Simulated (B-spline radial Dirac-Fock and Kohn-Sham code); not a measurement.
Form factor and incoherent scattering function of Fr⁷⁶⁺

System: Fr⁷⁶⁺ in the configuration [Ne] 3s1.

Input of the calculation (task.json; shells as n, l, electrons):

```json
{"items": [{
  "Z": 87,
  "q": 76,
  "cfg": [[1, 0, 2], [2, 0, 2], [2, 1, 6], [3, 0, 1]],
  "A": 223,
  "rrms": 5.6951,
  "do": ["scatter"],
  "s": [0.0, 0.04, 0.05, 0.06, 0.08, 0.09, 0.11, 0.14, 0.17, 0.21, 0.25, 0.31, 0.38, 0.46, 0.57, 0.7, 0.85, 1.04, 1.28, 1.56, 1.91, 2.34, 2.87],
  "pz": [0, 0.1, 0.2, 0.3, 0.4, 0.5, 0.6, 0.8, 1.0, 1.2, 1.4, 1.6, 1.8, 2.0, 2.5, 3.0, 4.0, 5.0, 7.0, 10.0, 15.0, 20.0, 30.0, 40.0, 60.0, 100.0],
  "hv_scatter": [1000, 5000, 17479.3, 20000, 30000, 100000, 200000, 1000000]
}]}
```

Run with: `python xray_run.py task.json out`

Level of theory: Dirac-Fock orbitals of the configuration average with a finite nucleus; a radial atomic solver. f₀ is the Fourier transform of the spherical electron density, S the Waller-Hartree incoherent function, and s = sin θ/λ.

```csv
s (Å⁻¹),f₀,S
0,11.000,0.000
0.04,10.999,0.001
0.05,10.999,0.002
0.06,10.998,0.002
0.08,10.997,0.004
0.09,10.997,0.005
0.11,10.995,0.008
0.14,10.992,0.012
0.17,10.988,0.018
0.21,10.982,0.028
0.25,10.974,0.039
0.31,10.960,0.061
0.38,10.940,0.090
0.46,10.912,0.132
0.57,10.865,0.200
0.7,10.799,0.296
0.85,10.706,0.426
1.04,10.567,0.616
1.28,10.359,0.886
1.56,10.078,1.227
1.91,9.682,1.670
2.34,9.152,2.212
2.87,8.467,2.858
```

f₀ starts at the number of electrons, 11. The sum of ⟨r²⟩ over the electrons is 0.05700 bohr².
